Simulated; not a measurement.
Computed with frozen-core CCSD(T)/cc-pVTZ // M06-2X/def2-TZVP. The species is the methoxyborane radical cation, and the geometry is that of the parent before the electron was removed. The reference is not the lowest Hartree–Fock solution found but the one, of the four tried, with the lowest energy once singles and doubles are included. Its T1 diagnostic is 0.065, well above the usual single-reference range, so the CCSD(T) energy should be taken with caution.

Input:
```yaml
crystal:
  periodic: [false, false, false]
  atoms:
    - { symbol: B, position_ang: [1.255892, 0.472623, 0.35717] }
    - { symbol: O, position_ang: [0.004294, 0.381362, 0.827889] }
    - { symbol: C, position_ang: [-1.011104, -0.338011, 0.152432] }
    - { symbol: H, position_ang: [2.033582, 1.101965, 1.001299] }
    - { symbol: H, position_ang: [1.549444, -0.065796, -0.670649] }
    - { symbol: H, position_ang: [-1.827944, 0.343776, -0.081339] }
    - { symbol: H, position_ang: [-1.38342, -1.121797, 0.811054] }
    - { symbol: H, position_ang: [-0.630013, -0.783133, -0.768317] }
basis:
  gaussian: { orbitals: cc-pVTZ }
correlation:
  method: ccsd_t
total_charge: 1
magnetization:
  spin_polarized: true
  initial_magnetization: 1
```

Output:

```
WARN dft: RAYON_NUM_THREADS=2 ignored (pool sized by the plan → 2); use --threads N
Functional definition: HF
913 factors; integrals over basis functions are off by at most 9.0e-4 eV
mean field evaluation 1: about -3802.4830 eV, gradient 4.0e1 eV
mean field evaluation 2: about -3802.4844 eV, gradient 4.0e1 eV
mean field evaluation 4: about -3809.1874 eV, gradient 4.0e0 eV
mean field evaluation 8: about -3809.3672 eV, gradient 7.3e-1 eV
mean field evaluation 16: about -3809.8353 eV, gradient 2.9e0 eV
mean field evaluation 32: about -3809.3297 eV, gradient 8.2e-1 eV
mean field evaluation 64: about -3808.7944 eV, gradient 4.7e0 eV
mean field evaluation 96: about -3809.8799 eV, gradient 5.2e-4 eV
mean field evaluation 128: about -3809.4773 eV, gradient 1.6e0 eV
mean field evaluation 160: about -3809.8790 eV, gradient 4.9e-2 eV
mean field evaluation 192: about -3809.3560 eV, gradient 8.0e-1 eV
mean field evaluation 224: about -3808.8037 eV, gradient 4.7e0 eV
mean field evaluation 256: about -3809.8562 eV, gradient 9.3e-1 eV
mean field evaluation 288: about -3809.0068 eV, gradient 4.0e0 eV
mean field evaluation 320: about -3809.8548 eV, gradient 9.6e-3 eV
mean field evaluation 352: about -3809.8732 eV, gradient 2.4e-3 eV
mean field -3809.87990942 eV, -140.0105042420 hartree, gradient 1.9e-6 eV, S^2 0.769135; 10 other end points of the search recorded, 0 dependent functions left out
determinant -3809.87990942 eV, -140.0105042420 hartree, with singles and doubles -3823.81330918 eV, -140.5225472384 hartree
determinant -3809.87920808 eV, -140.0104784682 hartree, with singles and doubles -3823.81092993 eV, -140.5224598028 hartree
determinant -3809.87321815 eV, -140.0102583424 hartree, with singles and doubles -3823.65910215 eV, -140.5168802348 hartree
determinant -3809.85484249 eV, -140.0095830490 hartree, with singles and doubles -3824.04783693 eV, -140.5311659745 hartree
determinant -3809.87990942 eV, -140.0105042420 hartree, with singles and doubles -3823.92662388 eV, -140.5267114769 hartree
determinant -3809.87920808 eV, -140.0104784682 hartree, with singles and doubles -3823.92617268 eV, -140.5266948957 hartree
determinant -3809.87321815 eV, -140.0102583424 hartree, with singles and doubles -3823.49437099 eV, -140.5108264765 hartree
determinant -3809.85484249 eV, -140.0095830490 hartree, with singles and doubles -3823.95463101 eV, -140.5277407200 hartree
3 core orbitals not correlated
reference -3809.85484170 eV, -140.0095830202 hartree; 9, 8 occupied and 148, 149 virtual orbitals, 913 factors
second order -12.71296741 eV of doubles, -0.00000000 eV of singles
cycle   1  -14.09976452 eV  change    2.4e-5 eV  update   9.7e-4
cycle   2  -14.09977005 eV  change   -5.5e-6 eV  update   2.4e-4
cycle   3  -14.09977378 eV  change   -3.7e-6 eV  update   1.1e-4
cycle   4  -14.09977680 eV  change   -3.0e-6 eV  update   8.4e-5
cycle   5  -14.09977995 eV  change   -3.1e-6 eV  update   6.6e-5
cycle   6  -14.09978215 eV  change   -2.2e-6 eV  update   5.7e-5
cycle   7  -14.09978325 eV  change   -1.1e-6 eV  update   5.2e-5
cycle   8  -14.09978509 eV  change   -1.8e-6 eV  update   4.7e-5
cycle   9  -14.09978582 eV  change   -7.3e-7 eV  update   3.1e-5
cycle  10  -14.09978626 eV  change   -4.4e-7 eV  update   1.1e-5
perturbative correction -0.53658832 eV, -0.0197192569 hartree
Total energy: -3824.49121628 eV, -140.5474598651 hartree
```

Cost: roughly 17 core-minutes.
